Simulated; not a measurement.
At48+, configuration [Kr] 5s1 (not the ground configuration).

Calculated with a radial shooting solver on a logarithmic mesh with Libxc functionals: Dirac Kohn-Sham, PBE, spin-unpolarised, spherical densities, point nucleus.

Energy parts (hartree):
total: -21273.0777
kinetic: 25435.0985
electron-nucleus: -50625.9374
Hartree: 4233.1217
exchange-correlation: -315.3605

Orbitals (lengths in bohr, moments of r in powers of bohr):
orbital  occ.  eigenvalue (hartree)      <r^2>      <r>  small-component weight
1s1/2       2             -3610.396  0.0003249  0.01528                1.06e-01
2s1/2       2             -728.6714   0.004841  0.06350                2.47e-02
2p1/2       2             -704.2562   0.003389  0.05192                2.48e-02
2p3/2       4             -608.5701   0.004558  0.06119                2.16e-02
3s1/2       2             -243.3240    0.03055   0.1631                8.59e-03
3p1/2       2             -232.5915    0.02759   0.1537                8.52e-03
3p3/2       4             -210.3139    0.03337   0.1696                7.63e-03
3d3/2       4             -193.3821    0.02512   0.1467                7.47e-03
3d5/2       6             -188.6483    0.02666   0.1514                7.24e-03
4s1/2       2             -113.5658     0.1215   0.3284                3.75e-03
4p1/2       2             -108.8538     0.1191   0.3238                3.68e-03
4p3/2       4             -101.5473     0.1365   0.3471                3.40e-03
4d3/2       0             -94.27035     0.1276   0.3337                3.25e-03
4d5/2       0             -92.72148     0.1323   0.3401                3.17e-03
5s1/2       1             -65.34386     0.3511   0.5602                2.04e-03
5p1/2       0             -63.06849     0.3539   0.5611                2.00e-03
5p3/2       0             -59.86275     0.3932   0.5917                1.88e-03

The highest occupied level is 5s1/2 at -1778.1 eV. The configuration is held as typed, so some empty levels lie below it. Summed over all electrons, <r^2> = 1.924 bohr^2, which gives a Langevin (diamagnetic) susceptibility term of -1.52 x 10^-6 cm^3/mol. The density falls to 0.001 e/bohr^3 at r = 1.13 bohr.

The run behind this needed 0.15 s (wall time) on one thread (processor not recorded).
